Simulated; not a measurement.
Isomers of CH₇BGeOSi, relaxed with PBE0-D4/def2-TZVP; electronic energies, one conformer each and not always the lowest. Functionals use def2-TZVPP; CBS adds triple-zeta CCSD(T) − MP2 to the MP2 limit of def2-TZVPP and def2-QZVPP.

Outer-core shells of Ge are correlated without core-valence functions. Scalar relativity is left out up to krypton. Spin–orbit coupling is left out.

(1) Order them by energy at frozen-core CCSD(T)/CBS, lowest first. (Estimate.)
A. `CB1O[SiH]1[GeH3]`
B. `B[SiH]([GeH3])C=O`
C. `OB1C[SiH]1[GeH3]`

(2) How do HF/CBS(def2), PBE0-D4, B2PLYP, MP2/CBS(def2) place them (kJ/mol, against `CB1O[SiH]1[GeH3]`)? (Estimate.)

## Answers

(1) A (0.0 kJ/mol), C (100.5 kJ/mol), B (274.3 kJ/mol).

(2) Computed: 
```csv
isomer,HF/CBS(def2),PBE0-D4,B2PLYP,MP2/CBS(def2)
`B[SiH]([GeH3])C=O`,242.1,275.2,270.8,291.2
`OB1C[SiH]1[GeH3]`,106.4,91.3,104.8,101.6
```

Wall times of runs on species here: CCSD(T)/def2-TZVPP single point (3 runs), 5.1 to 9.8 min each. They ran on 4 threads of various AMD EPYC and Arm Neoverse processors. Shared hosts; development build.
